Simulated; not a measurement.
The same ligand exchange along the group B, Al, Ga.

Program: an electronic-structure code. Geometries: PBE0-D4/def2-TZVP. ΔE: electronic, gas phase. CCSD(T)/CBS is the MP2 limit (def2-TZVPP, def2-QZVPP) plus CCSD(T) − MP2 in def2-TZVPP, frozen cores. This one scheme is used for every species. DFT in def2-TZVPP. For Br, Ga outer-core shells are correlated without core-valence functions, which leaves a few kJ/mol of doubt a bond. Scalar relativity is left out up to krypton. Each species was taken in one conformer, which may not be the lowest.

```csv
reaction,CCSD(T)/CBS(def2) (kJ/mol)
`CB(S)Br` + CH₃OH → `COB(S)Br` + CH₄,-121
`[CH3][Al]([SH])[Br]` + CH₃OH → `C[O][Al]([SH])[Br]` + CH₄,-132
`[CH3][Ga]([SH])[Br]` + CH₃OH → `C[O][Ga]([SH])[Br]` + CH₄,?
```

Fill in the missing values. (An estimate is asked.)

The program gave: `[CH3][Ga]([SH])[Br]` + CH₃OH → `C[O][Ga]([SH])[Br]` + CH₄: -56.9 kJ/mol.

Largest T1 diagnostic: 0.012, for `C[O][Ga]([SH])[Br]`.

Wall-clock times of runs on species here: PBE0-D4/def2-TZVP vibrational analysis (8 runs), 1.7 s to 3 min each. They ran on 2 to 4 threads of AMD EPYC 7R13 or Intel Xeon Platinum 8375C (where recorded), plus one NVIDIA H100 GPU for 2 of the runs. Some shared hosts and GPUs; development build.
